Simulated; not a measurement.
The numbers below are computed, except where a source is named.
Species: Ra I. Configuration: [Rn] 7s2 (the NIST ground configuration). Code: a radial shooting solver on a logarithmic mesh with Libxc functionals. Model: non-relativistic Kohn-Sham, BP86, spin-polarised, spherical densities, point nucleus; relativity is left out, which matters for an element this heavy.

Local quantities along the radius. ELF = 1/(1 + alpha^2) is the electron localisation function; alpha = (tau - tau_W)/tau_unif compares the Pauli kinetic energy density with that of the uniform gas (summed over spins).

```
   r/bohr * ELF (the largest magnitude, 1, reaches the edge; | marks zero)
0.0006673 |                                                      *
0.0009264 |                                                      *
 0.001286 |                                                      *
 0.001785 |                                                      *
 0.002478 |                                                      *
 0.003413 |                                                      *
 0.004738 |                                                      *
 0.006577 |                                                      *
  0.00913 |                                                    *
  0.01267 |                                               *
  0.01745 |                               *
  0.02423 |                 *
  0.03363 |                         *
  0.04669 |                                      *
  0.06481 |                                *
  0.08926 |                    *
   0.1239 |                                 *
    0.172 |                                *
   0.2388 |                 *
   0.3288 |                                     *
   0.4565 |                              *
   0.6337 |                *
   0.8797 |                                      *
    1.221 |                   *
    1.682 |                         *
    2.334 |                                       *
    3.241 |         *
    4.499 |                  *
    6.245 |                                                     *
      8.6 |                                                      *
    11.94 |                                                      *
```

On this mesh the ELF has minima near r = 0.024, 0.089, 0.24, 0.54, 1.4, 3.8 bohr, which separate the shells, and maxima near 0.047 (0.70), 0.15 (0.68), 0.39 (0.72), 0.88 (0.72), 2.3 (0.74).

Self-consistent cycle (total energy in hartree, residual of the potential): 1: -23099.99753, 5e+00; 2: -23100.26047, 3e+00; 3: -23100.45085, 1e-01; 4: -23100.45192, 7e-03; 5: -23100.45195, 2e-03; 6: -23100.45195, 3e-04; 7: -23100.45195, 3e-05; 8: -23100.45195, 5e-07; 9: -23100.45195, 3e-07; 10: -23100.45195, 2e-07; 11: -23100.45195, 7e-08; 12: -23100.45195, 1e-08.

Time and hardware: the run behind this needed 0.33 s on one thread of Arm Neoverse N1. The host was shared with other jobs, which can slow a run.
